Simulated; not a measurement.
`CC[O][Al]([F])[F]` + `C[S][AlH2]` → `CCC[S][AlH2]` + `[OH][Al]([F])[F]`  (formal exchange of groups at a C–O bond)

Isolated molecules relaxed with PBE0-D4/def2-TZVP; ΔE leaves out vibrations. CCSD(T)/CBS is the MP2 limit (def2-TZVPP, def2-QZVPP) plus CCSD(T) − MP2 in def2-TZVPP, frozen cores. Each species was taken in one conformer, which may not be the lowest.

`CC[O][Al]([F])[F]`:

Z-matrix (Å, degrees):
```
C
C 1 1.512
H 1 1.094 2 111.0
H 1 1.093 2 110.6 3 -120.6
H 1 1.093 2 110.5 3 119.8
O 2 1.406 1 112.6 3 61.4
H 2 1.095 1 110.1 3 -178.7
H 2 1.097 1 110.0 3 -61.0
Al 6 1.662 2 138.0 1 -44.8
F 9 1.635 6 119.3 2 175.6
F 9 1.640 6 123.0 2 -5.0
```

`C[S][AlH2]`:

Z-matrix (Å, degrees):
```
C
S 1 1.822
H 1 1.090 2 111.6
H 1 1.089 2 108.7 3 120.6
H 1 1.089 2 108.7 3 -120.6
Al 2 2.168 1 102.5 3 -0.3
H 6 1.585 2 117.5 1 0.1
H 6 1.580 2 117.5 1 -179.9
```

`CCC[S][AlH2]`:

Cartesian coordinates in Å:
```
C -1.378 0.403 -1.592
C -0.830 -0.326 -0.376
C -0.181 0.626 0.609
S 0.379 -0.201 2.142
Al 2.385 -0.820 1.598
H -0.586 0.938 -2.123
H -1.836 -0.295 -2.296
H -2.139 1.134 -1.306
H -1.628 -0.877 0.129
H -0.092 -1.073 -0.688
H -0.894 1.388 0.933
H 0.661 1.145 0.147
H 3.221 -1.638 2.660
H 2.916 -0.403 0.163
```

`[OH][Al]([F])[F]`:

Z-matrix (Å, degrees):
```
Al
O 1 1.674
F 1 1.638 2 122.4
F 1 1.633 2 119.1 3 180.0
H 2 0.955 1 123.7 3 -0.0
```

```
          level  ΔE (kJ/mol)
 MP2/def2-TZVPP        -62.5
CCSD/def2-TZVPP        -52.3
 MP2/def2-QZVPP        -63.7
   HF/CBS(def2)        -36.8
```

(1) What does CCSD(T)/CBS give? (An estimate is asked.)

Largest T1 diagnostic among the species: 0.013.

## Answers

(1) Computed: -56.5 kJ/mol. The listed levels differ from it by -6.0, 4.2, -7.2, 19.7 kJ/mol.

The D4 term adds −3.5 kJ/mol with B3LYP and −2.1 kJ/mol with PBE0; it sums over pairs of atoms, weighted by their polarisabilities, and B3LYP, whose exchange is more repulsive, gets the larger term. In def2-TZVPP, CCSD(T) changes the Hartree–Fock value by −17.4 kJ/mol (the triples alone add −2.0 kJ/mol) and MP2 changes it by −25.5 kJ/mol.

B3LYP here is the variant with VWN-RPA as its local correlation; programs differ in this.

CCSD(T)/CBS has its own doubt, a few kJ/mol and more with outer-core shells, so smaller differences from it don't rank the levels.

Wall-clock times of runs on species here (5 to 14 atoms): PBE0-D4/def2-TZVPP single point (4 runs), 1.2 to 4.9 s each on 2 to 4 threads; MP2/def2-QZVPP single point (4 runs), 11 to 38 s each on 2 to 4 threads; PBE0-D4/def2-TZVP relaxation (4 runs), 12 to 49 s each on 2 to 4 threads; PBE0-D4/def2-TZVP vibrational analysis (3 runs), 28 s to 2.4 min each on 2 to 4 threads; CCSD(T)/def2-TZVPP single point (4 runs), 3.2 s to 15 min each on 2 to 4 threads, plus one NVIDIA H100 GPU for 2 of the runs. They ran on various AMD EPYC and Arm Neoverse processors (where recorded). Some hosts and some GPUs were shared, so the times are rough. The program was a development build.
